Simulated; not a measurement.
A made-up structure of C2H5OSi (charge +1), singlet:

| atom | x (Å) | y (Å) | z (Å) |
| --- | --- | --- | --- |
| O1 | -0.6429 | 0.9467 | -1.2379 |
| C2 | 0.4366 | 0.8960 | -0.5108 |
| C3 | 0.6243 | -0.0629 | 0.4496 |
| Si4 | -0.5276 | -1.3319 | 0.8363 |
| H5 | -0.6343 | 1.6760 | -1.8728 |
| H6 | 1.1978 | 1.6539 | -0.6949 |
| H7 | 0.0558 | 0.7628 | 0.4694 |
| H8 | -1.8154 | -1.4621 | 0.1376 |
| H9 | -0.1970 | -2.2990 | 1.8937 |

It is relaxed with PBE-D4/def2-SVP and then PBE0-D4/def2-TZVP. Atoms count as bonded within 1.22 times the sum of their covalent radii (H–H: 0.88 Å). The end point is not checked to be a true minimum.

**Question.** Does its bonding change? (Judge from chemistry; the calculation decides.)

**Answer.** The calculation gives: Yes. Formed: none; broken: C2–H7.

Where it ends: The first stage lowers the energy by 5.62 eV in 17 steps. It ends as C₂H₅OSi ([OH][CH][CH][SiH2]), total charge +1:
O1  (0.332, 0.302, -1.655)
C2  (0.178, 1.018, -0.577)
C3  (-0.271, 0.477, 0.599)
Si4  (-0.694, -1.213, 0.827)
H5  (0.655, 0.819, -2.406)
H6  (0.421, 2.078, -0.643)
H7  (-0.365, 1.159, 1.437)
H8  (-1.164, -1.660, 2.147)
H9  (-0.595, -2.200, -0.259)
(Å)

Labels in which every atom is bracketed show which atoms are joined, not bond orders.

For scale, one of the runs: PBE0-D4/def2-TZVP relaxation, 160 basis functions, launched by `dft run in.yaml --threads 2 --pin off --events-out ev --progress --plain --max-ram 4352MiB`. Hardware: 2 CPU threads of an Arm Neoverse V1, shared host. Wall time about 26 s.
